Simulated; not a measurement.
Reaction 2 R1 + R2 + R3 + 2 R4 → 5 P1 + P2, each structure at its B3LYP-D3(BJ)/def2-SVP stationary point, reached from a drawn start (curvature not checked).
R1, CH4 (SMILES C) (charge 0, multiplicity 1):
```xyz
5

C      0.00000     0.00000     0.00000
H      0.63466     0.63466     0.63466
H     -0.63466    -0.63466     0.63466
H      0.63466    -0.63466    -0.63466
H     -0.63466     0.63466    -0.63466
```
P1, H2 (SMILES [H][H]) (charge 0, multiplicity 1):
```xyz
2

H      0.0000     0.0000     0.3804
H      0.0000     0.0000    -0.3804
```
R2, H2O (SMILES O) (charge 0, multiplicity 1):
| atom | x (Å) | y (Å) | z (Å) |
|---|---|---|---|
| O | 0.0000 | 0.0000 | 0.4007 |
| H | 0.0000 | 0.7570 | -0.2004 |
| H | 0.0000 | -0.7570 | -0.2004 |
R3: HF (SMILES F), charge 0, multiplicity 1.
R4: SiH4 (SMILES [SiH4]), charge 0, multiplicity 1.
P2: C2H9FOSi2 (SMILES C[Si](C)(F)O[SiH3]), charge 0, multiplicity 1.

P less R. No zero-point or thermal terms. One arrangement of each flexible species, with no search for the lowest.

Frozen-core correlation throughout. CBS(a, b) extrapolates the correlation energy as X⁻³ and adds the Hartree–Fock energy of set b.

Programs: an electronic-structure code with Gaussian orbitals. Each number belongs to the level named beside it.

Predict the reaction energy from wB97M-V/def2-TZVPP.

-60.4 kcal/mol

Predict the reaction energy from CCSD/cc-pV(D+d)Z.

-40.9 kcal/mol

Estimate the reaction energy that MP2/CBS(cc-pV(T+d)Z, cc-pV(Q+d)Z) + ΔCCSD(T)/cc-pV(T+d)Z returns for this input.

-60.0 kcal/mol
